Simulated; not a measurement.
Species: Hs2.5+. Configuration: [Rn] 5f14 6d4 7s1.5 (fractional occupations, a model configuration).

Calculated with a radial shooting solver on a logarithmic mesh with Libxc functionals: scalar-relativistic Kohn-Sham, r2SCAN, spin-unpolarised, spherical densities, finite nucleus; meta-GGA in the generalised Kohn-Sham scheme; Fermi nuclear charge, rms radius 5.97 fm (estimated from 0.836 A^(1/3) + 0.57 fm).

Energy parts (eV):
| part | energy |
|---|---|
| total | -1157271.81 |
| kinetic | 1486477.74 |
| electron-nucleus | -3040980.10 |
| Hartree | 414513.60 |
| exchange-correlation | -17283.05 |

Orbitals (lengths in bohr, moments of r in powers of bohr; <r^-3> diverges for s and p1/2):
orbital  occ.  eigenvalue (eV)      <r>  <r^-3>   <1/r>
1s          2        -174328.2  0.01051       -   170.6
2s          2        -34922.84  0.04407       -   40.33
2p          6        -26910.28  0.04358   97510   29.85
3s          2        -9296.828   0.1146       -   14.51
3p          6        -7141.577   0.1231   25300   11.66
3d         10        -5725.002   0.1133    2336   10.55
4s          2        -2623.416   0.2448       -   6.350
4p          6        -1923.446   0.2716    7230   5.277
4d         10        -1381.356   0.2806   626.9   4.731
4f         14        -863.4007   0.2679   146.3   4.375
5s          2        -671.3979   0.4891       -   2.971
5p          6        -443.0228   0.5609    1970   2.469
5d         10        -249.1845   0.6371   149.2   2.101
5f         14         -70.5999   0.7987   23.49   1.632
6s          2        -133.1277    1.026       -   1.319
6p          6         -74.6453    1.282   358.8   1.018
6d          4         -29.2531    1.824   15.67  0.6986
7s        1.5         -29.0279    2.414       -  0.5276

The highest occupied level is 7s at -29.028 eV. The density falls to 0.001 e/bohr^3 at r = 3.91 bohr.

Cost: the run behind this needed 0.22 s on one thread (processor not recorded).
